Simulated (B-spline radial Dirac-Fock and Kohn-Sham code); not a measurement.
2p1/2 emission of Fm⁶⁺

System: fermium as Fm⁶⁺ in the configuration [Rn] 5f8.

Method: independent-particle radiative and Coulomb Auger rates from relativistic LDA hole-state orbitals, with Dirac-Fock energies. Computed with a radial B-spline solver.

```csv
line,multipole,energy (eV),width (meV),share (%)
L2-M1,E1,19424.4,137,2.13
L2-M3,E2,21224.1,8.17,0.127
L2-M4,E1,21884.9,4800,74.6
L2-N1,E1,24681.0,38.7,0.602
L2-N3,E2,25255.7,2.63,0.0408
L2-N4,E1,25568.5,1160,18.0
L2-N6,E2,26048.8,8.97,0.139
L2-O1,E1,26184.4,10.9,0.169
L2-O4,E1,26491.4,262,4.07
L2-P1,E1,26590.3,2.52,0.0392
```

The listed lines hold 99.9 % of the radiative rate. The radiative width is 6.43 eV in the length form and 6.60 eV in the velocity form; the two differ because the transition energies are not eigenvalue differences of the potential that gave the orbitals.
